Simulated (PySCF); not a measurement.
**Steps of a relaxation of [Pb(CN)3]+**

[Pb(CN)3]+ (singlet). PySCF 2.14.0, RKS PBE0, Pb def2-SVP with ECP60, C def2-SVP, N def2-SVP; non-relativistic Hamiltonian with scalar-relativistic core potentials where named; density fitting; no spin-orbit coupling. Origin of the start: template. Columns: position (Å) and force (eV/Å). Energies are counted from the last step; some of the 5 steps are shown. Forces carry noise of the integration grid, about 0.01 to 0.03 eV/Å.

Run from Python with OMP_NUM_THREADS=2. Where DIIS fails, smearing, a level shift and second-order steps follow.
It took 28 s on 2 threads of Arm Neoverse N1 (shared host), from the converged density of the start.

```xyz
7
step 0  E = 0.136 eV
Pb    0.0000    0.0000    0.0000     0.00    0.00    0.00
C     2.1850    0.0000    0.0000    -0.04    0.00    0.00
N     3.3550    0.0000    0.0000    -0.95    0.00    0.00
C    -1.0925    1.8923    0.0000     0.02   -0.03    0.00
N    -1.6775    2.9055    0.0000     0.48   -0.83    0.00
C    -1.0925   -1.8923    0.0000     0.02    0.03    0.00
N    -1.6775   -2.9055    0.0000     0.48    0.83    0.00
```

```xyz
7
step 1  E = 0.030 eV
Pb    0.0000    0.0000    0.0000     0.01    0.00    0.00
C     2.1402    0.0000    0.0000    -1.18    0.00    0.00
N     3.2962    0.0000    0.0000     0.70    0.00    0.00
C    -1.0701    1.8534    0.0000     0.59   -1.02    0.00
N    -1.6481    2.8546    0.0000    -0.35    0.61    0.00
C    -1.0701   -1.8534    0.0000     0.59    1.02    0.00
N    -1.6481   -2.8546    0.0000    -0.35   -0.61    0.00
```

```xyz
7
step 3  E = 0.000 eV
Pb    0.0000    0.0000    0.0000     0.00    0.00    0.00
C     2.1089    0.0000    0.0000    -0.02    0.00    0.00
N     3.2703    0.0000    0.0000     0.00    0.00    0.00
C    -1.0544    1.8263    0.0000     0.01   -0.01    0.00
N    -1.6352    2.8322    0.0000     0.00    0.00    0.00
C    -1.0545   -1.8263    0.0000     0.01    0.01    0.00
N    -1.6352   -2.8322    0.0000     0.00    0.00    0.00
```

Question: Where does the relaxation end?

Answer: It converges at step 4 in D3h:
```xyz
7
step 4  E = 0
Pb    0.0000    0.0000    0.0000
C     2.1076    0.0000    0.0000
N     3.2690    0.0000    0.0000
C    -1.0538    1.8252    0.0000
N    -1.6345    2.8311    0.0000
C    -1.0538   -1.8252    0.0000
N    -1.6345   -2.8310    0.0000
```

Question: How did the contacts change?

Answer: 
```csv
contact,start (Å),end (Å)
Pb1–C2 (CN),2.185,2.108
Pb1–C4 (CN),2.185,2.108
Pb1–C6 (CN),2.185,2.108
```
